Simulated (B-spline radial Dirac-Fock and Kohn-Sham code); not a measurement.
## Magnetic form factor of the 3d shell of Bk⁷²⁺

System: Bk⁷²⁺, 1s2 2s2 2p6 3s2 3p6 3d7.

Input of the calculation (task.json; shells as n, l, electrons):

```json
{"items": [{
  "Z": 97,
  "q": 72,
  "cfg": [[1, 0, 2], [2, 0, 2], [2, 1, 6], [3, 0, 2], [3, 1, 6], [3, 2, 7]],
  "A": 247,
  "rrms": 5.8153,
  "do": ["scatter"],
  "s": [0.0, 0.05, 0.1, 0.15, 0.2, 0.25, 0.3, 0.35, 0.4, 0.45, 0.5, 0.6, 0.7, 0.8, 0.9, 1.0, 1.1, 1.2, 1.4, 1.6, 1.8, 2.0, 2.5, 3.0, 3.5, 4.0, 5.0, 6.0],
  "pz": [0, 0.1, 0.14, 0.21, 0.3, 0.42, 0.61, 0.87, 1.2, 1.8, 2.6, 3.7, 5.3, 7.6, 11.0, 16.0, 22.0, 32.0, 46.0, 66.0, 95.0],
  "hv_scatter": [5000, 8047.8, 10000, 17479.3, 20000, 30000, 100000, 1000000]
}]}
```

Launch: `python xray_run.py task.json out`

These are calculated numbers from a radial atomic solver; the model is Dirac-Fock densities. ⟨j_K⟩ is the integral of the 3d radial density with the spherical Bessel function j_K(4πsr), s = sin θ/λ.

```
s (Å⁻¹)    ⟨j0⟩    ⟨j2⟩    ⟨j4⟩
      0  1.0000  0.0000  0.0000
   0.05  0.9997  0.0001  0.0000
    0.1  0.9987  0.0005  0.0000
   0.15  0.9971  0.0012  0.0000
    0.2  0.9949  0.0021  0.0000
   0.25  0.9920  0.0032  0.0000
    0.3  0.9885  0.0046  0.0000
   0.35  0.9843  0.0062  0.0000
    0.4  0.9796  0.0081  0.0000
   0.45  0.9742  0.0103  0.0000
    0.5  0.9683  0.0126  0.0001
    0.6  0.9546  0.0180  0.0001
    0.7  0.9388  0.0242  0.0002
    0.8  0.9208  0.0311  0.0004
    0.9  0.9008  0.0388  0.0007
      1  0.8790  0.0471  0.0010
    1.1  0.8555  0.0559  0.0014
    1.2  0.8305  0.0651  0.0019
    1.4  0.7767  0.0845  0.0034
    1.6  0.7188  0.1046  0.0056
```

Radial moments of the shell: ⟨r²⟩ = 0.01750, ⟨r⁴⟩ = 0.0005149, ⟨r⁶⟩ = 2.288e-05 in powers of bohr.
